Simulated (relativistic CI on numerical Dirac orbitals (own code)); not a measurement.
A reference radial Dirac CI calculation of Db III gave the lowest total energy -39591.21547 Ha in 13 SCF steps, from this input:

```
atom Db  Z=105  charge=2  electrons=103
nucleus A=268  rms_radius_fm=5.9599
hamiltonian dirac-coulomb  breit=on  qed=on  c_scale=1
orbitals kli  potential=per-configuration
slater_scale 1
correlation none
mixing on
grid step=0.0125 r_max=107.9
scf mixing=0.4 start=green max_iterations=150 tolerance=2e-08 node_fill=0.05
configurations
  [Rn] 5f14 6d2 7s
end
```

One setting was then changed, and the output read:

```
SCF 1: [Rn] 5f14 6d2 7s
 iter      energy (Ha)   residual   last orbital (Ha)
    1    -45035.326534   5.39e+00     -2.25749
    2    -45157.961635   2.51e+00     -1.33754
    3    -45171.500268   1.01e+00     -1.16941
    4    -45174.308199   2.90e-01     -1.17550
    5    -45174.487554   1.12e-01     -1.14846
    6    -45174.524701   3.80e-02     -1.12524
    7    -45174.541684   2.48e-02     -1.13783
    8    -45174.539736   9.28e-03     -1.13472
    9    -45174.538007   3.98e-05     -1.13272
   10    -45174.538004   3.94e-05     -1.13273
   11    -45174.537997   3.80e-06     -1.13272
   12    -45174.537997   2.84e-07     -1.13272
   13    -45174.537997   1.20e-08     -1.13272
orbital energies (Ha): 5f5/2 -1.4519  5f7/2 -1.2872  6s -5.6099  6p1/2 -4.3170  6p3/2 -1.9479  6d3/2 -0.8411  6d5/2 -0.7612  7s -1.1327
configuration averages (Ha): Dirac-Coulomb, Breit, QED
  6d2 7s                      -45174.537997  123.493411  117.145916
levels: no., configuration, term, J, E (cm-1), weight
   1 6d2 7s                 4F   3/2              0.0  0.96
   2 6d2 7s                 4F   5/2           2705.3  0.95
   3 6d2 7s                 4F   7/2           6888.8  0.99
   4 6d2 7s                 4F   9/2          11608.3  0.96
   5 6d2 7s                 4P   1/2          12920.2  0.97
   6 6d2 7s                 4P   3/2          14815.3  0.97
   7 6d2 7s                 4P   5/2          15362.3  0.76
   8 6d2 7s                 2D   3/2          24268.1  0.88
   9 6d2 7s                 2D   5/2          24811.0  0.48
  10 6d2 7s                 2G   7/2          27095.7  0.91
  11 6d2 7s                 2G   9/2          28410.7  0.96
  12 6d2 7s                 2F   5/2          31169.8  0.69
  13 6d2 7s                 2F   7/2          37707.5  0.90
  14 6d2 7s                 2P   1/2          38418.8  0.83
lowest total energy -44933.997469 Ha
end: converged
```

Problem. Which setting was changed?
A. node fill of the KLI weights
B. start potential
C. end of the grid
D. speed of light

Solution. D. The speed of light × 0.8.
